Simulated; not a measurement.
Reactions of C$_{6}$H$_{16}$BN (`CC(C)B(N)C(C)C`).

Computed with an electronic-structure code on PBE0-D4/def2-TZVP structures; ΔE is electronic, products minus reactants. CBS: MP2 limit from def2 TZ/QZ plus the TZ coupled-cluster correction, frozen cores. This one scheme is used for every species, atoms too. For atomizations the MP2-based limit and the directly extrapolated one differ by several kJ/mol either way, and by 10 to 25 for some Ge, Se and Sn compounds, so smaller differences from it don't rank the levels. Functionals use def2-TZVPP. B3LYP here is the variant with VWN-RPA as its local correlation; programs differ in this. No spin–orbit coupling; open shells (•) take unrestricted orbitals. Spin–orbit coupling would lower the free atoms: a little for B, C. Bonds to Ge are less sure, by a few kJ/mol each and by 10 to 20 or more in all where they break to atoms, as the def2 sets lack core-valence functions. Scalar relativity is left out up to krypton. One conformer a species, not always the lowest.

| reaction | ωB97X-V (kcal/mol) | B3LYP-D4 (kcal/mol) | MP2/CBS(def2) (kcal/mol) | CCSD(T)/CBS(def2) (kcal/mol) |
| --- | --- | --- | --- | --- |
| `CC(C)B(N)C(C)C` + `[OH][GeH2][F]` → `CC(C)[O][GeH2][F]` + `CC(C)BN` | 11.5 | 11.4 | 14.7 | 13.0 |
| `CC(C)B(N)C(C)C` + H₂ → `CC(C)BN` + `CCC` | -8.0 | -8.1 | -5.4 | -6.9 |
| `CC(C)B(N)C(C)C` + `[OH][AlH][OH]` → `CC(C)BN` + `C[CH](C)[Al]([OH])[OH]` | 2.8 | 1.9 | 3.0 | 2.7 |
| `CC(C)B(N)C(C)C` → B• + 6 C• + 16 H• + N• | 2287.6 | 2289.8 | 2303.0 | 2281.0 |
| `CC(C)B(N)C(C)C` + `CCC` → `CC(C)B(C(C)C)C(C)C` + NH₃ | 32.4 | 33.2 | 31.0 | 31.6 |
| `CC(C)B(N)C(C)C` → `BN(C(C)C)C(C)C` | 21.0 | 21.6 | 22.3 | 21.6 |
| `CC(C)B(N)C(C)C` + `O[SiH3]` → `CC(C)O[SiH3]` + `CC(C)BN` | 11.7 | 11.5 | 15.4 | 13.6 |
| `CC(C)B(N)C(C)C` → `CC(C)BN` + `C=CC` | 32.0 | 27.4 | 32.9 | 30.1 |
| `CC(C)B(N)C(C)C` + `BN` → `BNC(C)C` + `CC(C)BN` | 9.2 | 9.3 | 10.7 | 9.8 |

Largest T1 diagnostic: 0.014, for B•.

Wall-clock times of runs on species here (2 to 31 atoms): PBE0-D4/def2-TZVPP single point (16 runs), 0.05 to 17 s each on 2 to 4 threads, plus one NVIDIA H100 GPU for 4 of the runs; PBE0-D4/def2-TZVP vibrational analysis (12 runs), 0.15 s to 4.1 min each on 2 to 4 threads, plus one NVIDIA H100 GPU for one of the runs. They ran on various AMD EPYC, Arm Neoverse and Intel Xeon processors (where recorded). Some hosts and some GPUs were shared with other jobs. The program was a development build.
